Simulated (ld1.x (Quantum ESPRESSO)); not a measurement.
Transferability test, RRKJ potential for U

| Item | Value |
| --- | --- |
| Element | U |
| Generator | ld1.x (Quantum ESPRESSO) 7.5 |
| Type | norm-conserving RRKJ (Kleinman–Bylander form) |
| Functional | PBE |
| Relativity | fully relativistic |
| Frozen core | [Xe] 4f14 5d10 6s2 |
| Valence charge | 12 |
| Reference configuration | 5f3 6p6 6d1 7s1 7p0 (charge +1) |
| Partial waves | 6p (bound): rc 2.80 bohr; 6d (bound): rc 2.70 bohr; 5f (bound): rc 1.30 bohr; 7s (bound): rc 2.80 bohr |
| Local potential | the s channel |
| Core correction | none |

Open shells are filled in proportion to 2j + 1 (rel_dist='average').

Energies are relative to the spin-unpolarised reference configuration 5f3 6p6 6d1 7s1 7p0; without spin polarisation the order of configurations can differ from experiment.

Give the all-electron excitation energy and the error of the potential for: 5f3 6p6 6d1 7s2 7p0; 5f3 6p6 6d1 7s0 7p0; 5f3 6p6 6d0 7s0 7p0; 5f4 6p6 6d1 7s0 7p0; 5f3 6p6 6d1 7s0 7p2; 5f3 6p6 6d0 7s2 7p0; 5f2 6p6 6d1 7s2 7p0.

```csv
valence configuration,charge,ΔE all-electron (eV),error AE − PS (meV)
5f3 6p6 6d1 7s2 7p0,0,-6.715,+3.3
5f3 6p6 6d1 7s0 7p0,+2,12.048,+2.0
5f3 6p6 6d0 7s0 7p0,+3,30.160,+6.8
5f4 6p6 6d1 7s0 7p0,+1,1.421,-270
5f3 6p6 6d1 7s0 7p2,0,-0.292,-581
5f3 6p6 6d0 7s2 7p0,+1,-1.313,-6.7
5f2 6p6 6d1 7s2 7p0,+1,1.577,-176
```

Levels in the configuration 5f3 6p6 6d1 7s0 7p2:

```
   level  all-electron (eV)  pseudo (eV)
5f j=5/2             -6.230       -6.733
5f j=7/2             -5.390       -5.892
6p j=1/2            -32.496      -33.014
6p j=3/2            -23.587      -24.099
6d j=3/2             -4.624       -5.032
6d j=5/2             -4.047       -4.437
7p j=1/2             -2.836       -2.560
7p j=3/2             -2.135       -2.153
```

Cost: the run behind this needed 3.2 s of wall time on one thread (processor not recorded).
